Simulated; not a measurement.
System: sulfur atom, S, charge 0, multiplicity 3.

Wanted: singlet-triplet gap (E(singlet) - E(triplet); the singlet is one closed-shell determinant, which may describe it poorly; each state is the SCF solution reached for its spin; for the singlet the Hartree-Fock reference is unstable and T1 is 0.012), in kcal/mol. Frozen core in correlated methods unless marked; unrestricted references for open shells; no spin-orbit coupling. No relativistic terms. CBS marks a two-point X^-3 extrapolation of the correlation energy; Hartree-Fock from the larger set.

```csv
level,program,singlet-triplet gap (kcal/mol)
HF/aug-cc-pV(D+d)Z,unnamed code,52.3
HF/aug-cc-pVDZ,unnamed code,52.3
```

**Question.** Predict the CCSD(T)/CBS(aug-cc-pV(T+d)Z,aug-cc-pV(Q+d)Z) result.

**Answer.** 29.6 kcal/mol
